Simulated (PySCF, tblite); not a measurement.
Isomers of C6H9FOSi. All values are computed: GFN2-xTB (tblite) harmonic vibrations without scaling, gas phase. Against measured fundamentals such values can be off by several per cent, at times by over 20. Modes of hydrogen on silicon can be 10 to 20 % off. One conformer each.

Electronic energies: PBE0/pcSseg-1 single points on the GFN2-xTB geometries (PySCF, gas phase).

```json
{"SMILES": "O=C/C=C(\\F)[SiH2]C1CC1", "electronic energy, lowest = 0 (kJ/mol)": "10.1"}
{"SMILES": "C=C(C)[C@]1(O[SiH3])C=C1F", "electronic energy, lowest = 0 (kJ/mol)": "123.2"}
{"SMILES": "C=C(C)[SiH2]/C(F)=C\\C=O", "electronic energy, lowest = 0 (kJ/mol)": "4.4"}
{"SMILES": "C#C/C(F)=C/[SiH2]OCC", "electronic energy, lowest = 0 (kJ/mol)": "32.2"}
{"SMILES": "C=CCC1=C(F)[C@H]1O[SiH3]", "electronic energy, lowest = 0 (kJ/mol)": "130.1"}
{"SMILES": "C=CC[SiH2]/C(F)=C/C=O", "electronic energy, lowest = 0 (kJ/mol)": "0.0"}
```

Task: How do GFN2-xTB zero-point energies change the relative energies?

Result: 
```csv
SMILES,ZPE (kJ/mol),of it from modes above 1550 cm⁻¹,electronic (kJ/mol),"with ZPE, lowest = 0 (kJ/mol)",lowest mode (cm⁻¹),rings
C=CC[SiH2]/C(F)=C/C=O,335.3,184.1,0.0,0.0,6i,0
C=C(C)[SiH2]/C(F)=C\C=O,335.8,182.9,4.4,4.8,29,0
O=C/C=C(\F)[SiH2]C1CC1,340.5,174.6,10.1,15.3,2,1
C#C/C(F)=C/[SiH2]OCC,337.1,178.2,32.2,34.0,27,0
C=C(C)[C@]1(O[SiH3])C=C1F,331.1,173.5,123.2,119.0,32,1
C=CCC1=C(F)[C@H]1O[SiH3],332.9,171.6,130.1,127.6,16,1
```

The zero-point energies span 9.4 kJ/mol, from `C=C(C)[C@]1(O[SiH3])C=C1F` to `O=C/C=C(\F)[SiH2]C1CC1`. Slightly imaginary modes are left out of the zero-point energy: `C=CC[SiH2]/C(F)=C/C=O` 6.3i cm⁻¹. The order is unchanged.

Task: And how do the electronic energies of GFN2-xTB itself compare?

Result: `C=CC[SiH2]/C(F)=C/C=O` 122.3; `C=C(C)[SiH2]/C(F)=C\C=O` 111.7; `O=C/C=C(\F)[SiH2]C1CC1` 100.9; `C#C/C(F)=C/[SiH2]OCC` 0.0; `C=C(C)[C@]1(O[SiH3])C=C1F` 38.0; `C=CCC1=C(F)[C@H]1O[SiH3]` 48.1 kJ/mol, lowest = 0. Against the energies above, taken from the same isomer `C=CC[SiH2]/C(F)=C/C=O`, the largest difference is 207.5 kJ/mol.

Task: What do entropy and thermal enthalpy add at 298.15 K and 1 bar (rigid rotor, harmonic oscillator, one conformer each)?

Result: 
| SMILES | point group | symmetry number | S (J/(mol K)) | H − H(0) (kJ/mol) | ZPE + H − H(0) − TS (kJ/mol) |
| --- | --- | --- | --- | --- | --- |
| C=C(C)[SiH2]/C(F)=C\C=O | C1 | 1 | 451.6 | 33.05 | 234.2 |
| C#C/C(F)=C/[SiH2]OCC | C1 | 1 | 462.8 | 33.76 | 232.9 |
| C=C(C)[C@]1(O[SiH3])C=C1F | C1 | 1 | 442.7 | 32.23 | 231.4 |

Not tabulated: `C=CC[SiH2]/C(F)=C/C=O` (lowest mode only 6i cm⁻¹); `O=C/C=C(\F)[SiH2]C1CC1` (lowest mode only 2 cm⁻¹); `C=CCC1=C(F)[C@H]1O[SiH3]` (lowest mode only 16 cm⁻¹).

Wall time of the runs with 18 atoms in the input: PBE0/pcSseg-1 NMR shielding in PySCF (6 runs), 70 to 86 s each. They ran on one thread of Arm Neoverse N1. The hosts were shared, so the times are rough.
